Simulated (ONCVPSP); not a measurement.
**Scattering properties, ONCV potential for lutetium**

ONCVPSP 4.0.1 input, shortened (lines: element, Z, core and valence counts, functional; n l f; lmax; l rc ep ncon nbas qcut; lloc lpopt rc5 dvloc0; l nproj debl; icmod fcfact rcfact), LDA (Perdew-Wang 92), scalar-relativistic:

```
  Lu 71.00    9    5  -001012      upf
    1    0    2.00
    2    0    2.00
    2    1    6.00
    3    0    2.00
    3    1    6.00
    3    2   10.00
    4    0    2.00
    4    1    6.00
    4    2   10.00
    4    3   13.00
    5    0    2.00
    5    1    6.00
    5    2    2.00
    6    0    2.00
    3
    0    2.25    0.00    4    8    6.20
    1    1.40    0.00    4    7    5.30
    2    2.70    0.00    5   10    5.90
    3    0.70    0.00    3    7   24.00
    3    5    0.70    0.00
    0    2    0.80
    1    1    3.40
    2    3    0.60
    3    0    0.30
    3    5.75    1.15
```

The phase is arctan(r·R′/R) of the radial function R(r), unwrapped; energies in Ha, scanned from -4 to 5 Ha. A pole is an energy at which the radial function vanishes at the test radius. The pseudo phase is shifted by a multiple of π to meet the all-electron one at the reference energy, and phase errors are pseudo minus all-electron; the curves can meet again beyond the range given. Levels narrower than the energy grid can be missing from the lists of poles. Where the grid stepped over a known ghost or core level, its pole and its step of π were put in at the level’s energy.

| channel | radius (bohr) | reference energy (Ha) | poles, all-electron | poles, pseudo | unbroken range about the reference energy with phases within 0.05 rad | phase error 1 Ha above the reference energy (rad) |
| --- | --- | --- | --- | --- | --- | --- |
| s | 2.28 | -0.19 | -2.32, 2.52 | -2.74, -2.32, 2.53 | above -2.7 | +0.001 |
| p | 1.42 | -1.29 | 1.57 | 1.15 | below 1.5 | -0.005 |
| d | 2.75 | -0.11 | 0.24, 3.21 | -3.51, 0.24, 3.21 | above -3.5 | +0.000 |
| f | 0.71 | -0.62 | 4.64 | none | the whole range | +0.002 |

Note: ghosts flagged at negative energy: s at -1241.2 eV, s at -74.6 eV, p at -911.9 eV, d at -95.5 eV; no localised positive-energy state flagged. A true bound ghost makes a file unfit for plane-wave use.

Phases in the s channel:

| E (Ha) | all-electron | pseudo |
| --- | --- | --- |
| -3.98 | 1.350 | 4.492 |
| -3.74 | 1.336 | 4.478 |
| -3.50 | 1.318 | 4.459 |
| -3.26 | 1.293 | 4.433 |
| -3.02 | 1.251 | 4.391 |
| -2.78 | 1.157 | 4.270 |
| -2.54 | 0.388 | 0.401 |
| -2.30 | -1.603 | -1.603 |
| -2.06 | -1.753 | -1.752 |
| -1.82 | -1.819 | -1.819 |
| -1.58 | -1.873 | -1.873 |
| -1.34 | -1.931 | -1.931 |
| -1.10 | -2.004 | -2.004 |
| -0.86 | -2.107 | -2.106 |
| -0.62 | -2.267 | -2.267 |
| -0.38 | -2.544 | -2.544 |
| -0.14 | -3.020 | -3.020 |
| 0.10 | -3.604 | -3.604 |
| 0.34 | -4.019 | -4.019 |
| 0.58 | -4.254 | -4.254 |
| 0.82 | -4.393 | -4.392 |
| 1.06 | -4.482 | -4.481 |
| 1.30 | -4.545 | -4.544 |
| 1.54 | -4.592 | -4.591 |
| 1.78 | -4.629 | -4.628 |
| 2.02 | -4.659 | -4.659 |
| 2.26 | -4.686 | -4.685 |
| 2.50 | -4.710 | -4.709 |
| 2.74 | -4.733 | -4.732 |
| 2.98 | -4.755 | -4.754 |
| 3.22 | -4.778 | -4.776 |
| 3.46 | -4.802 | -4.801 |
| 3.70 | -4.829 | -4.828 |
| 3.94 | -4.862 | -4.860 |
| 4.18 | -4.902 | -4.901 |
| 4.42 | -4.958 | -4.957 |
| 4.66 | -5.040 | -5.041 |
| 4.90 | -5.179 | -5.187 |

The ONCVPSP run behind this took 3.5 s of wall time on one thread (processor not recorded).
